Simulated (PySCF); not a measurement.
# L and K shells in Cu(THT)(OH)

Compound: Cu(THT)(OH), C4H9CuOS (singlet state).
Z-matrix (Å and degrees, PBE0-D3(BJ)/def2-SVP geometry), rows numbered from 1:
```
Cu
S   1  2.1813
C   2  1.8520  1  102.81
C   3  1.5263  2  106.53  1  -107.16
C   4  1.5240  3  107.75  2    30.21
C   5  1.5176  4  105.86  3   -48.53
H   3  1.0984  2  108.26  1   130.96
H   3  1.0978  2  107.47  1    13.62
H   4  1.1006  3  110.57  2   153.33
H   4  1.1024  3  109.65  2   -88.70
H   5  1.1031  4  110.38  3    69.76
H   5  1.1011  4  112.17  3  -170.01
H   6  1.0978  2  108.11  1   -41.36
H   6  1.1009  2  107.96  1  -159.19
O   1  1.7807  2  175.61  3    54.03
H  15  0.9635  1  109.71  3  -137.23
```

Computed, not measured: delta-SCF UKS SCAN, pcX-2 on the ionised atom (unc-x2c-TZVPall on a metal), pcseg-1 elsewhere, spin-free X2C in PySCF. These are vertical core ionisation energies against the vacuum level, from separate self-consistent calculations with and without the core hole. 2p3/2 and 2p1/2 are the ΔSCF energy of one spin-free 2p hole plus the eigenvalues of a spin–orbit and ligand-field matrix of the shell. The splitting includes the ligand field, and 2p3/2 is the mean of two sublevels.

```json
{"atom": "Cu1", "mean of the 2p shell (eV)": "944.433", "splitting (eV)": "20.655"}
```

Problem. Where do the two lines of each doublet lie?

Solution. 2p3/2 = mean − splitting/3 and 2p1/2 = mean + 2 × splitting/3:

```json
{"atom": "Cu1", "environment": "copper bonded to O and S", "2p3/2 (eV)": "937.55", "2p1/2 (eV)": "958.20"}
```

Problem. And the 1s levels of the other atoms?

Solution. C4/C5 (carbon bonded to 2 C and 2 H) 291.43 eV; C3/C6 (carbon bonded to C, S and 2 H) 291.47 eV; O15 (oxygen bonded to Cu and H) 535.40 eV; S2 (sulfur bonded to 2 C and Cu) 2477.92 eV.

One atom of each set of topologically equivalent atoms was ionised and stands for the set; in this conformer not all members are related by symmetry, and their own values weren't computed. Not every level is listed. Satellites of the metal's 2p lines aren't described. Geometry: PBE0-D3(BJ)/def2-SVP; no solvent, vibrations or thermal averaging. Metal 2p energies of this one-determinant scheme are less reliable than its 1s energies.

On one thread, Arm Neoverse N1 (aarch64), shared host with 64 logical CPUs at a one-minute load of 60, this took 2.6 min wall and 0.83 GiB of memory at its peak.
